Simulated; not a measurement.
Gas-phase electronic energies from the program, PBE0-D4/def2-TZVP geometries. CCSD(T)/CBS adds triple-zeta CCSD(T) − MP2 to the extrapolated MP2 energy (def2 sets, frozen cores). Elements past krypton have def2 core potentials. For Ge, Sn outer-core shells are correlated without core-valence functions, which leaves a few kJ/mol of doubt a bond. Scalar relativity is left out up to krypton. Each species was taken in one conformer, which may not be the lowest.

`[F][GeH]([AlH2])[SiH3]` + `[CH3][SnH2][Cl]` → `[SiH3][CH2][SnH2][Cl]` + `[F][GeH2][AlH2]`  (formal exchange of groups at the Si–Ge bond)

```tsv
level	ΔE (kJ/mol)
HF/def2-TZVPP	13.4
CCSD/def2-TZVPP	15.3
HF/def2-QZVPP	12.2
MP2/def2-QZVPP	11.0
```

Problem. What does CCSD(T)/CBS give? (An estimate is asked.)

Solution. The calculation gave: +16.2 kJ/mol. The listed levels differ from it by -2.8, -0.9, -4.0, -5.2 kJ/mol.

Largest T1 diagnostic among the species: 0.013.

The D4 term adds −4.0 kJ/mol with B3LYP and −2.2 kJ/mol with PBE0; it sums over pairs of atoms, weighted by their polarisabilities, and B3LYP, whose exchange is more repulsive, gets the larger term. From PBE to PBE0 (25 % exact exchange), in def2-TZVPP and without D4, ΔE moves by −4.5 kJ/mol.

B3LYP here is the variant with VWN-RPA as its local correlation; programs differ in this.

CCSD(T)/CBS has its own doubt, a few kJ/mol and more with outer-core shells, so smaller differences from it don't rank the levels.

Wall times of runs on species here (7 to 11 atoms): PBE0-D4/def2-TZVPP single point (4 runs), 2.1 to 4.2 s each; CCSD(T)/def2-TZVPP single point (4 runs), 31 s to 4.2 min each. They ran on 2 to 4 threads of Arm Neoverse V1 (where recorded). Some hosts were shared, so the times are rough. The program was a development build.
